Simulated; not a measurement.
Charge is removed step by step from the 4f7/2 level of the uranium ion U3+, starting from [Xe] 4f(5/2: 6, 7/2: 8) 5d10 5f3 6s2 6p6. Method: Dirac Kohn-Sham, LDA (Slater exchange, Perdew-Wang correlation), spin-unpolarised, spherical densities, point nucleus; open shells fill j = l - 1/2 first; computed with a radial shooting solver on a logarithmic mesh with Libxc functionals.

| removed (e) | E - E(0) (eV) | eigenvalue (eV) | E minus straight line (eV) |
|---|---|---|---|
| 0 | 0.000 | -388.70 | 0.000 |
| 0.25 | 98.354 | -398.16 | -3.616 |
| 0.5 | 199.09 | -407.78 | -4.846 |
| 0.75 | 302.26 | -417.55 | -3.652 |
| 1 | 407.88 | -427.45 | 0.000 |

Removing the whole electron costs 407.88 eV by Delta-SCF, against 388.70 eV from minus the eigenvalue at the starting occupation. Slater's transition state (half an electron removed) gives 407.78 eV. Integrating minus the eigenvalue over the occupation (Janak's theorem) gives 407.88 eV. The mean slope of the eigenvalue, de/dn, is 38.8 eV per electron.

Time and hardware: 5 timed runs behind this took 0.27 to 0.28 s of wall time each (median 0.27 s), on one thread (processor not recorded).
